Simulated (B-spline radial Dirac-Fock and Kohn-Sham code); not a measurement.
Compton profile of No⁶⁵⁺

System: the No⁶⁵⁺ ion, configuration [Kr] 4d1.

Input of the calculation (task.json; shells as n, l, electrons):

```json
{"items": [{
  "Z": 102,
  "q": 65,
  "cfg": [[1, 0, 2], [2, 0, 2], [2, 1, 6], [3, 0, 2], [3, 1, 6], [3, 2, 10], [4, 0, 2], [4, 1, 6], [4, 2, 1]],
  "A": 259,
  "rrms": 5.8989,
  "do": ["scatter"],
  "s": [0.0, 0.05, 0.1, 0.15, 0.2, 0.25, 0.3, 0.35, 0.4, 0.45, 0.5, 0.6, 0.7, 0.8, 0.9, 1.0, 1.1, 1.2, 1.4, 1.6, 1.8, 2.0, 2.5, 3.0, 3.5, 4.0, 5.0, 6.0],
  "pz": [0, 0.1, 0.2, 0.3, 0.4, 0.5, 0.6, 0.8, 1.0, 1.2, 1.4, 1.6, 1.8, 2.0, 2.5, 3.0, 4.0, 5.0, 7.0, 10.0, 15.0, 20.0, 30.0, 40.0, 60.0, 100.0],
  "hv_scatter": [1000, 2000, 5000, 10000, 20000, 50000, 200000, 1000000]
}]}
```

Launch: `python xray_run.py task.json out`

Model: the impulse approximation on Dirac-Fock densities. Program: an atomic code on a B-spline grid. pz is in atomic units of momentum; subshell profiles are per electron, for a selection of subshells; open shells are spread over both j values by their weights.

| pz | J total | J 2p3/2 | J 3d3/2 | J 4p3/2 | J 4d5/2 |
| --- | --- | --- | --- | --- | --- |
| 0 | 1.175 | 0.0135 | 0.0207 | 0.0578 | 0.0428 |
| 0.6 | 1.172 | 0.0135 | 0.0207 | 0.0578 | 0.0428 |
| 0.8 | 1.170 | 0.0135 | 0.0207 | 0.0578 | 0.0428 |
| 1 | 1.167 | 0.0135 | 0.0207 | 0.0578 | 0.0428 |
| 1.2 | 1.163 | 0.0135 | 0.0207 | 0.0578 | 0.0428 |
| 1.4 | 1.159 | 0.0135 | 0.0207 | 0.0577 | 0.0428 |
| 1.6 | 1.154 | 0.0135 | 0.0207 | 0.0576 | 0.0428 |
| 1.8 | 1.149 | 0.0135 | 0.0207 | 0.0575 | 0.0428 |
| 2 | 1.142 | 0.0135 | 0.0207 | 0.0573 | 0.0428 |
| 2.5 | 1.123 | 0.0135 | 0.0207 | 0.0566 | 0.0428 |
| 3 | 1.100 | 0.0135 | 0.0207 | 0.0555 | 0.0427 |
| 4 | 1.042 | 0.0135 | 0.0207 | 0.0515 | 0.0423 |
| 5 | 0.9705 | 0.0135 | 0.0207 | 0.0453 | 0.0414 |
| 7 | 0.8128 | 0.0134 | 0.0206 | 0.0289 | 0.0363 |
| 10 | 0.6168 | 0.0133 | 0.0201 | 0.0106 | 0.0221 |
| 15 | 0.4312 | 0.0126 | 0.0173 | 0.00618 | 0.00517 |
| 20 | 0.2943 | 0.0114 | 0.0126 | 0.00409 | 0.00285 |
| 30 | 0.1342 | 0.00799 | 0.00474 | 0.000597 | 0.00188 |
| 40 | 0.07016 | 0.00477 | 0.00149 | 0.000467 | 0.000637 |
| 60 | 0.02483 | 0.00141 | 0.000160 | 0.000209 | 6.02e-05 |
| 100 | 0.006327 | 0.000135 | 5.01e-06 | 1.96e-05 | 1.34e-06 |

J(0) = 1.175. The 4p3/2 subshell gives the largest part, 20 %.

Mean momentum ⟨p⟩ by subshell (a.u.): 1s1/2 138, 2s1/2 49.0, 2p1/2 62.9, 2p3/2 46.8, 3s1/2 24.2, 3p1/2 28.6, 3p3/2 24.0, 3d3/2 28.5, 3d5/2 27.3, 4s1/2 14.7, 4p1/2 16.4, 4p3/2 14.7, 4d3/2 16.7, 4d5/2 16.2.
